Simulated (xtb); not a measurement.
A geometry relaxed with GFN2-xTB run with xtb 6.7.1, charge 0, multiplicity 1:

```xyz
10

B      1.4696    -0.1508    -0.0526
C     -0.0412    -0.5598     0.0444
C     -1.0704     0.5710     0.0087
H      1.7926     0.9636    -0.1958
H      2.2865    -0.9858     0.0134
H     -0.2579    -1.2597    -0.7711
H     -0.1966    -1.1515     0.9532
H     -0.9813     1.1392    -0.9143
H     -0.9159     1.2528     0.8419
H     -2.0854     0.1811     0.0721
```

Problem. Write the SMILES and the bond lengths and angles.

Solution. `BCC`
Bond lengths (Å): B1–C2 1.568, B1–H4 1.169, B1–H5 1.170, C2–C3 1.529, C2–H6 1.096, C2–H7 1.096, C3–H8 1.088, C3–H9 1.088, C3–H10 1.089. Angles (°): C2–B1–H4 121.5, C2–B1–H5 118.9, H4–B1–H5 119.6, B1–C2–C3 117.0, B1–C2–H6 108.1, B1–C2–H7 109.2, C3–C2–H6 108.8, C3–C2–H7 108.9, H6–C2–H7 104.1, C2–C3–H8 110.5, C2–C3–H9 110.5, C2–C3–H10 111.2, H8–C3–H9 108.1, H8–C3–H10 108.2, H9–C3–H10 108.2.
